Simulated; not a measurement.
Rf, 104 electrons, occupied as [Rn] 5f14 6d2 7s2.

All-electron calculation, scalar-relativistic Kohn-Sham, Slater X-alpha with alpha = 0.667, spin-polarised, spherical densities, point nucleus; open shells are filled with parallel spins first (spin-orbit coupling, left out, can overturn this in heavy ions). Program: a radial shooting solver on a logarithmic mesh with Libxc functionals.

Energy parts (hartree):
| part | energy |
|---|---|
| total | -38495.2478 |
| kinetic | 48563.3585 |
| electron-nucleus | -100523.9140 |
| Hartree | 14029.4174 |
| exchange | -564.1096 |

Orbitals (lengths in bohr, moments of r in powers of bohr; r(90%) holds 90 % of the orbital's charge):
| orbital | occ. | eigenvalue (hartree) | <r^4> | r(90%) |
|---|---|---|---|---|
| 1s down | 1 | -5813.700 | 9.752e-08 | 0.0211 |
| 1s up | 1 | -5813.699 | 9.752e-08 | 0.0211 |
| 2s up | 1 | -1142.394 | 0.00001250 | 0.0740 |
| 2s down | 1 | -1142.393 | 0.00001250 | 0.0740 |
| 2p up | 3 | -896.7340 | 0.00001339 | 0.0752 |
| 2p down | 3 | -896.7333 | 0.00001339 | 0.0752 |
| 3s up | 1 | -299.2112 | 0.0004415 | 0.180 |
| 3s down | 1 | -299.2111 | 0.0004415 | 0.180 |
| 3p up | 3 | -232.9549 | 0.0005956 | 0.194 |
| 3p down | 3 | -232.9548 | 0.0005956 | 0.194 |
| 3d up | 5 | -186.9321 | 0.0004701 | 0.184 |
| 3d down | 5 | -186.9318 | 0.0004701 | 0.184 |
| 4s up | 1 | -81.47018 | 0.008436 | 0.373 |
| 4s down | 1 | -81.46967 | 0.008436 | 0.373 |
| 4p up | 3 | -59.99403 | 0.01279 | 0.415 |
| 4p down | 3 | -59.99352 | 0.01279 | 0.415 |
| 4d up | 5 | -42.46640 | 0.01560 | 0.438 |
| 4d down | 5 | -42.46580 | 0.01560 | 0.438 |
| 4f up | 7 | -25.19126 | 0.01515 | 0.436 |
| 4f down | 7 | -25.19077 | 0.01515 | 0.436 |
| 5s up | 1 | -19.28790 | 0.1311 | 0.737 |
| 5s down | 1 | -19.28694 | 0.1311 | 0.737 |
| 5p up | 3 | -12.29968 | 0.2311 | 0.851 |
| 5p down | 3 | -12.29894 | 0.2311 | 0.851 |
| 5d up | 5 | -6.16737 | 0.4328 | 0.998 |
| 5d down | 5 | -6.16638 | 0.4320 | 0.997 |
| 6s up | 1 | -2.81844 | 3.039 | 1.62 |
| 6s down | 1 | -2.80664 | 2.996 | 1.61 |
| 6p up | 3 | -1.19963 | 9.041 | 2.13 |
| 6p down | 3 | -1.17350 | 8.752 | 2.11 |
| 5f up | 7 | -0.59514 | 2.455 | 1.49 |
| 5f down | 7 | -0.58814 | 2.333 | 1.48 |
| 7s up | 1 | -0.20764 | 234.4 | 4.82 |
| 7s down | 1 | -0.16127 | 281.0 | 5.04 |
| 6d up | 2 | -0.06749 | 242.9 | 4.72 |
| 6d down | 0 | -0.02372 | 477.4 | 5.32 |

The highest occupied level is 6d up at -1.837 eV. For comparison, the ionisation energy in NIST's Atomic Spectra Database is 6.02 eV (theoretical). In exact Kohn-Sham theory the highest level is minus the ionisation energy, but local and semilocal functionals leave it too shallow, through self-interaction and a potential that decays too fast; potentials with the right tail come closer. Summed over all electrons, <r^2> = 89.93 bohr^2, which gives a Langevin (diamagnetic) susceptibility term of -71.2 x 10^-6 cm^3/mol.

The run behind this needed 0.47 s on one thread (processor not recorded).
